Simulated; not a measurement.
Results of a calculation; reference values are marked as such.
Zn III, configuration [Ar] 3d8 4f2 (not the ground configuration). Level of theory: scalar-relativistic Kohn-Sham, SCAN, spin-polarised, spherical densities, finite nucleus; open shells are filled with parallel spins first; meta-GGA in the generalised Kohn-Sham scheme; Fermi nuclear charge, rms radius 3.9283 fm (a radial shooting solver on a logarithmic mesh with Libxc functionals).

Unscreened Slater integrals over Kohn-Sham orbitals (hartree). They are taken over the spin-up orbitals.

F0(4f,4f): 0.18540
F2(4f,4f): 0.10109
F4(4f,4f): 0.066815
F6(4f,4f): 0.049187
F0(4f,3d): 0.23464
F2(4f,3d): 0.015011
F4(4f,3d): 0.0034768
G1(4f,3d): 0.0031124
G3(4f,3d): 0.0017545
G5(4f,3d): 0.0011943
F0(4f,3p): 0.23473
F2(4f,3p): 0.011952
G2(4f,3p): 0.00098638
G4(4f,3p): 0.00063150
F0(4f,3s): 0.23475
G3(4f,3s): 0.00058055
F0(3d,3d): 1.1988
F2(3d,3d): 0.56626
F4(3d,3d): 0.35463
F0(3d,3p): 1.2425
F2(3d,3p): 0.59486
G1(3d,3p): 0.72929
G3(3d,3p): 0.44754
F0(3d,3s): 1.2626
G2(3d,3s): 0.55707
F0(3p,3p): 1.2993
F2(3p,3p): 0.65202
F0(3p,3s): 1.3203
G1(3p,3s): 0.87541
F0(3s,3s): 1.3433

Derived for the open shells (J is the average intra-shell exchange parameter used in DFT+U). 3d: Racah B = F2/49 - 5 F4/441 = 0.007536 hartree, C = 35 F4/441 = 0.02814 hartree, C/B = 3.73, F4/F2 = 0.626, J = (F2 + F4)/14 = 0.06578 hartree. 4f: F4/F2 = 0.661, F6/F2 = 0.487, J = (286 F2 + 195 F4 + 250 F6)/6435 = 0.008428 hartree.

Time and hardware: the calculation behind this took 0.23 s of wall time on one thread (processor not recorded).
